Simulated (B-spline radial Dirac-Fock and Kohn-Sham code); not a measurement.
**Dipole and non-dipole photoemission parameters of Fm 4d5/2**

System: neutral fermium in the configuration 1s2 2s2 2p6 3s2 3p6 3d10 4s2 4p6 4d10 4f14 5s2 5p6 5d10 5f12 6s2 6p6 7s2; threshold 993.5 eV (orbital energy of the model). Method: Dirac-Hartree-Slater photoionisation with a Latter tail; cross sections with all multipoles, angular parameters from the dipole term and its interference with E2. Computed with a radial finite-basis atomic code.

For linearly polarised light dσ/dΩ = σ/(4π) [1 + β P₂(cos θ) + (δ + γ cos²θ) sin θ cos φ], with θ from the polarisation vector and φ the angle between the beam and the projection of the electron momentum on the plane normal to the polarisation.

```csv
hν (eV),σ (kb),β,γ,δ
1010,255,1.117,0.001,0.005
1150,333,-0.146,-0.140,0.124
1170,329,-0.097,-0.132,0.164
1253.6,314,0.113,-0.002,0.206
1970,185,0.981,0.146,0.030
2500,124,1.181,-0.008,0.010
2984.4,89.1,1.272,-0.064,0.011
4000,48.2,1.355,-0.014,0.024
4870,30.5,1.373,0.113,0.038
5410,23.7,1.373,0.206,0.046
5690,20.9,1.371,0.256,0.050
6290,16.2,1.365,0.364,0.059
7420,10.5,1.345,0.569,0.076
8150,8.15,1.330,0.698,0.087
9251.7,5.72,1.304,0.883,0.103
12000,?,?,?,?
15000,1.36,1.167,1.651,0.189
```

Q: Give the values at 12000 eV.

A: σ = 2.68 kb, β = 1.237, γ = 1.286, δ = 0.144.
